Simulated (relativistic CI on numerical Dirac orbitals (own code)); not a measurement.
Radial Dirac CI calculation of Pb XLVIII.

Command:

```sh
python run_levels.py task.json out
```

Input:

```
atom Pb  Z=82  charge=47  electrons=35
nucleus A=208  rms_radius_fm=5.5012
hamiltonian dirac-coulomb  breit=off  qed=on  c_scale=1
orbitals kli  potential=per-configuration
slater_scale 1
correlation none
mixing on
grid step=0.0125 r_max=3.1
scf mixing=0.7 start=green max_iterations=150 tolerance=1e-06 node_fill=0.05
configurations
  [Ar] 3d10 4s2 4p5
  [Ar] 3d10 4s 4p6
  [Ar] 3d10 4s2 4p4 4d
  [Ar] 3d10 4s2 4p3 4d2
  [Ar] 3d10 4s 4p5 4d
end
```

Output:

```
SCF 1: [Ar] 3d10 4s2 4p5
 iter      energy (Ha)   residual   last orbital (Ha)
    1    -19155.347438   7.54e+00   -139.12176
    2    -19359.420443   1.57e+00   -105.01999
    3    -19367.908943   6.59e-02    -96.15247
    4    -19367.935614   1.49e-02    -95.91247
    5    -19367.937463   5.93e-04    -95.84435
    6    -19367.937424   7.89e-06    -95.84681
    7    -19367.937424   1.28e-06    -95.84676
    8    -19367.937425   5.58e-08    -95.84676
SCF 2: [Ar] 3d10 4s 4p6
 iter      energy (Ha)   residual   last orbital (Ha)
    1    -19145.194832   7.55e+00   -139.12176
    2    -19350.336080   1.57e+00   -104.88238
    3    -19358.821843   6.59e-02    -96.00640
    4    -19358.848463   1.49e-02    -95.76761
    5    -19358.850293   6.18e-04    -95.69869
    6    -19358.850252   8.46e-06    -95.70132
    7    -19358.850253   1.38e-06    -95.70128
    8    -19358.850253   5.87e-08    -95.70128
SCF 3: [Ar] 3d10 4s2 4p4 4d
 iter      energy (Ha)   residual   last orbital (Ha)
    1    -19143.971711   7.55e+00   -133.34001
    2    -19349.702877   1.57e+00    -97.08145
    3    -19358.177753   6.66e-02    -87.93365
    4    -19358.206481   1.50e-02    -87.71168
    5    -19358.208186   6.02e-04    -87.64015
    6    -19358.208153   7.51e-06    -87.64281
    7    -19358.208153   1.98e-06    -87.64277
    8    -19358.208154   6.97e-08    -87.64277
SCF 4: [Ar] 3d10 4s2 4p3 4d2
 iter      energy (Ha)   residual   last orbital (Ha)
    1    -19132.431201   7.56e+00   -133.34001
    2    -19339.848514   1.56e+00    -96.97365
    3    -19348.312970   6.62e-02    -87.84305
    4    -19348.342443   1.50e-02    -87.62430
    5    -19348.344018   6.04e-04    -87.55166
    6    -19348.343989   9.86e-06    -87.55437
    7    -19348.343990   2.32e-06    -87.55432
    8    -19348.343990   9.38e-08    -87.55431
SCF 5: [Ar] 3d10 4s 4p5 4d
 iter      energy (Ha)   residual   last orbital (Ha)
    1    -19134.065286   7.55e+00   -133.34001
    2    -19340.825528   1.56e+00    -97.11329
    3    -19349.295172   6.64e-02    -87.99417
    4    -19349.324097   1.51e-02    -87.76967
    5    -19349.325774   6.60e-04    -87.69751
    6    -19349.325740   7.08e-06    -87.70061
    7    -19349.325741   2.26e-06    -87.70057
    8    -19349.325741   5.18e-08    -87.70057
orbital energies (Ha): 3s -224.4143  3p1/2 -214.4611  3p3/2 -195.8633  3d3/2 -179.9163  3d5/2 -175.9139  4s -106.2732  4p1/2 -101.9162  4p3/2 -95.8468
configuration averages (Ha): Dirac-Coulomb, Breit, QED
  4s2 4p5                     -19367.937425    0.000000   17.070767
  4s 4p6                      -19358.850253    0.000000   17.003315
  4s2 4p4 4d                  -19358.208154    0.000000   17.059819
  4s2 4p3 4d2                 -19348.343990    0.000000   17.048867
  4s 4p5 4d                   -19349.325741    0.000000   16.992394
levels: no., configuration, term, J, E (cm-1), weight
   1 4s2 4p5                2P*  3/2              0.0  0.99
   2 4s2 4p5                2P*  1/2        1318970.4  0.99
   3 4s2 4p4 4d             4D   3/2        1484238.1  0.36
   4 4s2 4p4 4d             4D   5/2        1511804.8  0.40
   5 4s2 4p4 4d             4P   1/2        1514300.6  0.49
   6 4s2 4p4 4d             2F   7/2        1532962.0  0.34
   7 4s2 4p4 4d             2D   3/2        1613638.1  0.64
   8 4s2 4p4 4d             2F   7/2        1773121.4  0.48
   9 4s2 4p4 4d             4F   9/2        1783131.5  0.69
  10 4s2 4p4 4d             2P   1/2        1809467.5  0.55
  11 4s2 4p4 4d             2D   5/2        1909189.2  0.54
  12 4s2 4p4 4d             2P   3/2        1962904.9  0.37
  13 4s2 4p4 4d             2D   5/2        1997245.6  0.51
  14 4s 4p6                 2S   1/2        2407538.3  0.82
lowest total energy -19353.071908 Ha
end: converged
```

Against the reference input this run has: SCF mixing 0.7, SCF tolerance 1e-06, Breit term off. The reference run ends at -19329.039113 Ha with Breit and QED terms.

Run time about 0.21 s of CPU on one thread of Neoverse-V1 (shared host).
